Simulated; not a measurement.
Input:

Input:
```yaml
crystal:
  periodic: [false, false, false]
  atoms:
    - {symbol: C, position_ang: [1.59951538, 0.15149275, -0.15366794]}
    - {symbol: C, position_ang: [0.25502399, 0.08284761, 0.01213456]}
    - {symbol: C, position_ang: [-0.90220123, 0.56822586, 0.49468196]}
    - {symbol: C, position_ang: [-0.99828104, -0.69723888, -0.28027633]}
    - {symbol: H, position_ang: [2.13384734, -0.60624271, -0.70954776]}
    - {symbol: H, position_ang: [2.16889767, 0.96951352, 0.26855711]}
    - {symbol: H, position_ang: [-1.43781327, 1.31903454, 1.04643692]}
    - {symbol: H, position_ang: [-1.17571018, -1.63546410, 0.24500137]}
    - {symbol: H, position_ang: [-1.41356413, -0.67880528, -1.28768116]}
basis:
  gaussian:
    orbitals: def2-TZVPD
hamiltonian:
  xc: {name: PBE}
magnetization: {spin_polarized: true, initial_magnetization: 1}
output: {forces: true}
```

Q: What final total energy does it print?

A: -155.14658 Eh (PBE/def2-TZVPD). The basis has 193 functions.
